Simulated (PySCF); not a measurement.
## Inner-shell spinors of the heavy atoms in In(H2O)Me3, C$_{3}$H$_{11}$InO

Geometry:
| atom | x (Å) | y (Å) | z (Å) |
| --- | --- | --- | --- |
| In1 | -0.092 | 0.071 | -0.338 |
| O2 | 0.189 | 0.131 | 2.098 |
| H3 | 1.137 | 0.127 | 2.281 |
| H4 | -0.136 | -0.715 | 2.432 |
| C5 | 2.070 | 0.175 | -0.641 |
| H6 | 2.301 | 0.172 | -1.718 |
| H7 | 2.591 | -0.688 | -0.195 |
| H8 | 2.494 | 1.101 | -0.221 |
| C9 | -1.324 | 1.834 | -0.647 |
| H10 | -1.537 | 1.963 | -1.720 |
| H11 | -0.812 | 2.741 | -0.293 |
| H12 | -2.286 | 1.744 | -0.120 |
| C13 | -1.024 | -1.905 | -0.220 |
| H14 | -1.852 | -1.917 | 0.508 |
| H15 | -0.300 | -2.688 | 0.055 |
| H16 | -1.453 | -2.180 | -1.196 |

Method: core levels at PBE0/pcSseg-1 (x2c-TZVPall-2c with s functions decontracted on In), no solvent, Gaussian nuclear model, PBE0-D3(BJ)/def2-SVP geometry; PySCF 2.14.0.

Spinor energies are not binding energies: they lack relaxation and carry the functional's self-interaction error, while the splittings of deep shells compare well with spectra.

Task: List the spinor energies −ε of In1 between 25 eV and 9 keV with their spin–orbit splittings (2c X2C, spin–orbit coupling included (SNSO)).

Result: 
| shell | −ε (eV) | splitting (eV) |
| --- | --- | --- |
| 2s | 4183.5 |  |
| 2p1/2 | 3898.2 | 210.46 |
| 2p3/2 | 3687.7 |  |
| 3s | 802.9 |  |
| 3p1/2 | 687.5 | 38.44 |
| 3p3/2 | 649.1 |  |
| 3d3/2 | 445.5 | 7.72 |
| 3d5/2 | 437.8 |  |
| 4s | 124.78 |  |
| 4p1/2 | 86.61 | 6.74 |
| 4p3/2 | 79.87 |  |

Cost: the PySCF run behind this (16 atoms in its input) needed 2.8 min of wall time on one thread of AMD EPYC 7R43, with a peak memory of 1.4 GiB. The host was shared with other jobs.
